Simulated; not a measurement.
Results of a calculation; reference values are marked as such.
Task: Coherent X-ray form factor from a spherical all-electron density. Level of theory: non-relativistic Kohn-Sham, PBEsol, spin-unpolarised, spherical densities, point nucleus (a radial shooting solver on a logarithmic mesh with Libxc functionals).

| sin(theta)/lambda (1/angstrom) | f0 (electrons) |
|---|---|
| 0.05 | 82.224 |
| 0.1 | 80.046 |
| 0.15 | 76.851 |
| 0.2 | 73.105 |
| 0.25 | 69.206 |
| 0.3 | 65.408 |
| 0.4 | 58.488 |
| 0.5 | 52.472 |
| 0.6 | 47.245 |
| 0.8 | 38.937 |
| 1 | 32.748 |
| 1.25 | 26.582 |
| 1.5 | 21.685 |
| 2 | 15.704 |

The species is in the configuration that NIST lists as its ground one. Which atom or ion scatters so?

Result: The radium ion Ra5+, [Hg] 6p3. Extrapolating in s^2 from the first two rows gives f0(0) = 82.9, near the electron count 83; among species with that count, the fall with angle is slower the higher Z, and the table is that of Z = 88; from so few rows the species is fixed only to a neighbour or two.

Time and hardware: the run behind this needed 0.12 s of wall time on one thread (processor not recorded).
